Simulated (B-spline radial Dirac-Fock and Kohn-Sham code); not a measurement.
# Magnetic form factor of the 4d shell of Sg⁶⁸⁺

System: Sg⁶⁸⁺ in the configuration [Kr] 4d2 (predicted ground configuration).

These are calculated numbers from a radial B-spline solver; the model is relativistic Hartree-Fock (Dirac-Fock) wave functions, averaged over the configuration. ⟨j_K⟩ is the integral of the 4d radial density with the spherical Bessel function j_K(4πsr), s = sin θ/λ.

```
s (Å⁻¹)    ⟨j0⟩    ⟨j2⟩    ⟨j4⟩
      0  1.0000  0.0000  0.0000
   0.08  0.9966  0.0013  0.0000
   0.09  0.9957  0.0017  0.0000
   0.11  0.9936  0.0025  0.0000
   0.14  0.9897  0.0041  0.0000
   0.17  0.9848  0.0061  0.0000
   0.21  0.9769  0.0092  0.0000
   0.26  0.9648  0.0140  0.0001
   0.32  0.9471  0.0209  0.0002
   0.39  0.9224  0.0306  0.0003
   0.48  0.8845  0.0451  0.0008
   0.59  0.8301  0.0656  0.0017
   0.73  0.7505  0.0945  0.0038
   0.89  0.6500  0.1290  0.0078
    1.1  0.5119  0.1717  0.0164
   1.35  0.3541  0.2114  0.0316
```

Radial moments of the shell: ⟨r²⟩ = 0.07170, ⟨r⁴⟩ = 0.007483, ⟨r⁶⟩ = 0.001013 in powers of bohr.
